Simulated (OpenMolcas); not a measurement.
V3+ (d2) in a complex was computed by CASSCF with the d shell active (OpenMolcas, ANO-RCC-VTZP on the metal). Its lowest spin-free states, and all those of the highest spin:

| 2S+1 | Degeneracy | E (cm-1) |
| --- | --- | --- |
| 3 | 2 | 0.0 |
| 3 | 1 | 1087 |
| 3 | 2 | 4041 |
| 1 | 1 | 11504 |
| 3 | 2 | 11908 |
| 1 | 2 | 11921 |
| 1 | 2 | 12629 |
| 3 | 1 | 14372 |
| 1 | 2 | 18444 |
| 1 | 2 | 21497 |
| 1 | 2 | 27422 |
| 3 | 2 | 29211 |

Problem. Is the site octahedral, tetrahedral or cube-like, axial, or of lower symmetry?

Solution. The states with 2S+1 = 3 have orbital degeneracies 2, 1, 2, 2, 1, 2. There are pairs but no triples, so the site is axial: not cubic, but with a proper or improper axis of order three or more. The run had V3+ with 2 ligands (hydrogen cyanide (N-bound)) in linear coordination (D∞h) at 1.76 Å. Ligand basis ANO-RCC-VDZP.

Without dynamic correlation the repulsion within the d shell is too large (B by tens of per cent), so at a given field states of lower spin stand too high. The least metal-like active orbital is 74 % on the metal (Löwdin) and no ligand orbital is active, so the numbers are rough. Ligand-to-metal charge-transfer states are missing. With no ligand orbital active B as a rule stays too high, so bands that hang on it stand too high and its fall with covalency is understated. No π* orbital is active, which lowers the field, and the bond length is a model value, so 10Dq can be off either way by tens of per cent, and charge-transfer states below the high d-d states are missing. No measured value stands beside these numbers; the geometry is a model, was not optimised and need not be the one that this ion takes.

Cost: the OpenMolcas run behind this (7 atoms in its input) needed 12 s of wall time on one thread of Arm Neoverse V2. Launch command: `OMP_NUM_THREADS=1 MOLCAS_MEM=2457 MOLCAS_PROJECT=a pymolcas a.inp > a.log`. The host was shared with other jobs, which can slow a run.
